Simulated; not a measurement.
`C[SiH](Cl)[SbH2]`. The species carries charge 0 and has multiplicity 1. Sb: def2 effective core potential.

Z-matrix (Å, degrees):
```
C
Si 1 1.861
H 1 1.093 2 110.4
H 1 1.093 2 109.8 3 119.9
H 1 1.091 2 110.6 3 -120.4
Cl 2 2.071 1 108.6 3 58.5
Sb 2 2.573 1 114.7 3 178.2
H 2 1.487 1 110.6 3 -58.0
H 7 1.710 2 89.9 1 -41.1
H 7 1.712 2 89.8 1 50.0
```

Task: What are the harmonic wavenumbers in cm⁻¹ at PBE0-D4/def2-TZVP (finite differences of forces, unscaled)? (Estimate.)

Result: the program gave: 83, 106, 143, 167, 201, 303, 491, 510, 532, 665, 727, 742, 819, 828, 892, 1271, 1439, 1444, 1949, 1961, 2210, 3050, 3137, 3148.

Task: Is this a minimum?

Result: Yes, all 24 modes are real.

Task: Give the ideal-gas thermochemistry at 298.15 K and 1 bar (rigid rotor, harmonic oscillator; point group C1, symmetry number 1).

Result: Zero-point energy 160.4 kJ/mol; H(298) − E = 183.3 kJ/mol; entropy 377.4 J/(mol·K), of which translation 175.1, rotation 121.5, vibration 80.7; G(298) − E = 70.8 kJ/mol. Modes under 100 cm⁻¹ are hindered rotations or soft bends, so the harmonic entropy is rough.

Task: And at 400, 500, 600, 800 and 1000 K?

Result: 
```
T (K)  H − E (kJ/mol)  S (J/mol/K)  G − E (kJ/mol)
  400           195.9        413.7            30.4
  500           209.9        444.9           -12.5
  600           225.2        472.7           -58.4
  800           258.7        520.7          -157.9
 1000           295.1        561.3          -266.2
```

Wall times of runs on this molecule (10 atoms): PBE0-D4/def2-TZVP relaxation, 30 s; PBE0-D4/def2-TZVP vibrational analysis, 3.2 min. They ran on 4 threads of Arm Neoverse V1. The hosts were shared with other jobs. The program was a development build.
